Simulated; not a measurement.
`C[BH][GaH2]` + `C=N[SiH2]Cl` → `Cl[BH][GaH2]` + `C=N[SiH2]C` at 298.15 K and 1 bar (redistribution).

Isolated molecules relaxed with PBE0-D4/def2-TZVP; ΔE leaves out vibrations. CCSD(T)/CBS is the MP2 limit (def2-TZVPP, def2-QZVPP) plus CCSD(T) − MP2 in def2-TZVPP, frozen cores. For Ga outer-core shells are correlated without core-valence functions, which leaves a few kJ/mol of doubt a bond. Scalar relativity is left out up to krypton. Each species was taken in one conformer, which may not be the lowest.

```csv
species,CCSD(T)/CBS energy (Eh),H − E (kJ/mol),S (J/(mol·K))
`C[BH][GaH2]`,-1990.35208,178.2,318.9
`C=N[SiH2]Cl`,-844.05696,147.6,312.8
`Cl[BH][GaH2]`,-2410.30850,85.2,313.1
`C=N[SiH2]C`,-424.09492,240.1,320.7
```

H − E and S are ideal-gas, rigid-rotor, harmonic terms from PBE0-D4/def2-TZVP, for one conformer and one mirror image of each species. 1 Eh = 2625.50 kJ/mol, R = 8.31446 J/(mol·K).

Task: By hand: ΔE, ΔH, ΔS and ΔG.

Result: ΔE = (-2410.30850) + (-424.09492) − (-1990.35208) − (-844.05696) = 0.00562 Eh = 14.8 kJ/mol. Δ(H − E) = 85.2 + 240.1 − 178.2 − 147.6 = -0.5, so ΔH = 14.3 kJ/mol. ΔS = 313.1 + 320.7 − 318.9 − 312.8 = 2.1 J/(mol·K). ΔG = 14.3 − 298.15 × (2.1)/1000 = 13.7 kJ/mol.

Task: By hand: the equilibrium constant, and the temperature at which ΔG would vanish if ΔH and ΔS stayed fixed.

Result: log₁₀ K = −ΔG/(RT ln 10) = -2.4. ΔG = 0 at ΔH/ΔS = 6810 K, far beyond where these terms or the molecules hold.

The number of gas molecules stays the same, so ΔS is small and ΔH decides. A doubt of 5 kJ/mol in ΔE shifts log₁₀ K by 0.9 here. Other conformers and mirror images would add mixing entropy, several J/(mol·K) or more a flexible species. These are equilibria of isolated gas molecules and say nothing of rates. Largest T1 diagnostic: 0.014 (customary marks: 0.02 for closed shells, 0.045 for open ones).

Wall times of runs on species here (6 to 11 atoms): PBE0-D4/def2-TZVPP single point (4 runs), 2.2 to 3.5 s each; MP2/def2-QZVPP single point (3 runs), 13 to 20 s each; PBE0-D4/def2-TZVP relaxation (4 runs), 18 to 41 s each; PBE0-D4/def2-TZVP vibrational analysis (4 runs), 61 s to 2 min each. They ran on 2 to 4 threads of AMD EPYC 7R13 or Arm Neoverse V1 (where recorded). Some hosts were shared, so the times are rough. The program was a development build.
